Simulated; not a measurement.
Caution: the unrestricted state is spin-contaminated.  The multiplicity was assumed; other spin states weren't computed.

Cartesian coordinates (Å):
```xyz
42

Ni    -0.0053    -0.0224     0.5495
C     -0.0007     2.7881    -0.9437
C      1.2766     2.7190    -0.1051
N      1.5588     1.3649     0.4342
C      2.6202     0.6413    -0.2940
C      2.7939    -0.7363     0.3311
N      1.5045    -1.4665     0.3162
C      1.3073    -2.2947    -0.8927
C      0.0155    -3.1066    -0.8500
C     -1.2806    -2.3035    -0.9185
N     -1.5052    -1.4735     0.2842
C     -2.7973    -0.7481     0.2717
C     -2.6140     0.6322    -0.3447
N     -1.5726     1.3569     0.4110
C     -1.2845     2.7147    -0.1155
H      0.0036     1.9995    -1.7293
H      0.0002     3.7533    -1.4915
H      1.1856     3.4198     0.7501
H      2.1450     3.0706    -0.7031
H      1.8506     1.4372     1.4207
H      3.5863     1.1944    -0.2731
H      2.3218     0.5618    -1.3616
H      3.5924    -1.3061    -0.1921
H      3.0982    -0.6205     1.3896
H      1.4798    -2.0805     1.1425
H      2.1728    -2.9830    -1.0290
H      1.3019    -1.6206    -1.7763
H      0.0088    -3.7542     0.0567
H      0.0264    -3.8086    -1.7081
H     -1.2633    -1.6315    -1.8036
H     -2.1388    -2.9979    -1.0693
H     -1.4941    -2.0847     1.1129
H     -3.5815    -1.3188    -0.2714
H     -3.1265    -0.6367     1.3232
H     -2.2903     0.5573    -1.4052
H     -3.5821     1.1823    -0.3447
H     -1.8876     1.4238     1.3906
H     -2.1481     3.0724    -0.7170
H     -1.1990     3.4081     0.7463
C     -0.0238    -0.0933     2.5633
O      1.1380    -0.0918     2.9345
O     -1.1926    -0.1183     2.9112
```
Charge +1, spin multiplicity 2.

### Question
What charge on the central atom (Mulliken), highest occupied spin orbital and total energy does PBE0-D3(BJ)/def2-SVP // PBE-D3(BJ)/def2-SVP give?

### Answer

```yaml
charge on the central atom (Mulliken): 0.41 e
highest_occupied_spin_orbital: -9.23 eV
total_energy: -2309.4303 Ha
```
